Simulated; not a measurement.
Am, configuration [Rn] 5f7 7s2. All-electron calculation, scalar-relativistic Kohn-Sham, OLYP, spin-unpolarised, spherical densities, finite nucleus; Fermi nuclear charge, rms radius 5.9048 fm. Program: a radial shooting solver on a logarithmic mesh with Libxc functionals.

Local quantities along the radius. ELF = 1/(1 + alpha^2) is the electron localisation function; alpha = (tau - tau_W)/tau_unif compares the Pauli kinetic energy density with that of the uniform gas. tau is taken from the large components.

```
   r/bohr * ELF (the largest magnitude, 1, reaches the edge; | marks zero)
 0.000862 |                                                      *
 0.001012 |                                                      *
 0.001187 |                                                      *
 0.001393 |                                                      *
 0.001635 |                                                      *
 0.001918 |                                                      *
 0.002269 |                                                      *
 0.002663 |                                                      *
 0.003125 |                                                      *
 0.003668 |                                                      *
 0.004304 |                                                      *
 0.005051 |                                                     *
 0.005975 |                                                     *
 0.007011 |                                                    *
 0.008228 |                                                  *
 0.009656 |                                             *
  0.01133 |                                      *
   0.0133 |                            *
  0.01573 |                    *
  0.01846 |                 *
  0.02166 |                    *
  0.02542 |                           *
  0.02983 |                                  *
  0.03529 |                                       *
  0.04141 |                                        *
   0.0486 |                                   *
  0.05703 |                          *
  0.06692 |                   *
  0.07853 |                    *
   0.0929 |                            *
    0.109 |                                    *
   0.1279 |                                     *
   0.1501 |                              *
   0.1762 |                  *
   0.2068 |                  *
   0.2446 |                              *
    0.287 |                                      *
   0.3368 |                                     *
   0.3953 |                            *
   0.4638 |                 *
   0.5487 |                    *
   0.6439 |                               *
   0.7556 |                                  *
   0.8867 |                            *
    1.041 |                      *
    1.221 |                      *
    1.445 |                          *
    1.695 |                            *
    1.989 |                        *
    2.334 |               *
     2.74 |        *
    3.215 |       *
    3.803 |              *
    4.463 |                            *
    5.237 |                                        *
    6.146 |                                             *
    7.212 |                                             *
    8.464 |                                        *
    10.01 |                          *
    11.75 |       *
    13.79 |*
```

On this mesh the ELF has minima near r = 0.018, 0.067, 0.21, 0.46, 1.2, 3.2 bohr, which separate the shells, and maxima near 0.041 (0.74), 0.13 (0.69), 0.29 (0.70), 0.76 (0.63), 1.7 (0.53), 7.2 (0.83).

Cost: the calculation behind this took 0.18 s (wall time) on one thread of Arm Neoverse V2. The host was shared, so the time is rough.
